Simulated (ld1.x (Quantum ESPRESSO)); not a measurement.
thulium: TM pseudisation with PBE, scalar-relativistic reference atom.

```
Element                 : thulium (Tm)
Generator               : ld1.x (Quantum ESPRESSO) 7.5
Type                    : norm-conserving Troullier–Martins (Kleinman–Bylander form)
Functional              : PBE
Relativity              : scalar-relativistic
Frozen core             : [Kr] 4d10
Valence charge          : 23
Reference configuration : 4f13 5s2 5p6 5d1 6s1 6p0
Partial waves           : 5s (bound): rc 0.50 bohr; 5p (bound): rc 1.30 bohr; 5d (bound): rc 4.00 bohr; 4f (bound): rc 1.00 bohr
Local potential         : all-electron potential smoothed inside 3.85 bohr (lloc = -2)
Core correction         : Bessel-smoothed model core, default radius (core density twice the valence density)
```

Occupied shells without a wave of their own: 6s. They enter only through the test configuration that unscreens the potential, and ld1.x also counts them in the model core charge.

All-electron outer shells of the reference configuration (PBE, scalar-relativistic, ld1.x):

| shell | level (eV) | outermost node (bohr) | outermost maximum (bohr) |
| --- | --- | --- | --- |
| 4p | -325.99 | 0.26 | 0.49 |
| 4d | -171.28 | 0.24 | 0.50 |
| 5s | -52.96 | 0.59 | 1.10 |
| 5p | -26.54 | 0.63 | 1.26 |
| 6s | -3.87 | 1.49 | 3.33 |
| 4f | -2.75 | – | 0.50 |
| 6p | -1.23 | 1.85 | 4.85 |
| 5d | -0.76 | 0.72 | 2.18 |

**Question.** Is a potential produced?

**Answer.** No. ld1.x (Quantum ESPRESSO) 7.5 stopped with "run_pseudo: Errors in PS-KS equation": the pseudo-atom solver did not find the valence states with the expected number of nodes, which is the usual sign of a ghost state. The 5s radius of 0.50 bohr lies inside the outermost node of the all-electron wave at 0.59 bohr. Before that it printed "Warning: n=1, l=0 expected 0 nodes, found 1".

Cost: the calculation behind this lasted 1.7 s of wall time on one thread (processor not recorded).
